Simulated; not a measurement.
Input (PBE0/def2-SVP):

Input:
```yaml
crystal:
  periodic: [false, false, false]
  atoms:
    - {symbol: C, position_ang: [-2.03777160, -0.16937816, 0.02863602]}
    - {symbol: C, position_ang: [-0.80155869, 0.24959402, -0.78959506]}
    - {symbol: C, position_ang: [0.41194753, -0.59836031, -0.56218718]}
    - {symbol: C, position_ang: [1.40738607, -0.23961307, 0.32359163]}
    - {symbol: O, position_ang: [1.50773531, 0.79975492, 1.04096261]}
    - {symbol: H, position_ang: [-2.32798233, -1.19876945, -0.20612753]}
    - {symbol: H, position_ang: [-2.90571636, 0.47960169, -0.16174131]}
    - {symbol: H, position_ang: [-1.80316366, -0.12924215, 1.09445665]}
    - {symbol: H, position_ang: [-0.54746423, 1.27900230, -0.51459585]}
    - {symbol: H, position_ang: [-1.08846548, 0.26583824, -1.85317233]}
    - {symbol: H, position_ang: [0.49335769, -1.55348122, -1.07510310]}
    - {symbol: H, position_ang: [2.23753221, -0.99444365, 0.38591000]}
basis:
  gaussian:
    orbitals: def2-SVP
hamiltonian:
  xc: {name: PBE0}
total_charge: -1
```

Output:

```
WARN dft: RAYON_NUM_THREADS=4 ignored (pool sized by the plan → 4); use --threads N
Functional definition: PBE0
integrals: 0.04 GiB planned
1181 factors; their error is unknown
mean field: 0.37 GiB planned
mean field evaluation 1: about -6293.4435 eV, gradient 3.8e1 eV
mean field evaluation 2: about -6292.1527 eV, gradient 4.6e1 eV
mean field evaluation 4: about -6296.8822 eV, gradient 3.4e0 eV
mean field evaluation 8: about -6296.9045 eV, gradient 2.5e-2 eV
mean field evaluation 16: about -6296.8929 eV, gradient 6.9e-5 eV
mean field -6296.89287582 eV, -231.4065449993 hartree, gradient 6.9e-5 eV, S^2 0.000000; 0 other end points of the search recorded, 0 dependent functions left out
reference -6296.89289884 eV, -231.4065458452 hartree; 20, 20 occupied and 85, 85 virtual orbitals, 1181 factors
Total energy: -6296.89289884 eV, -231.4065458452 hartree
```
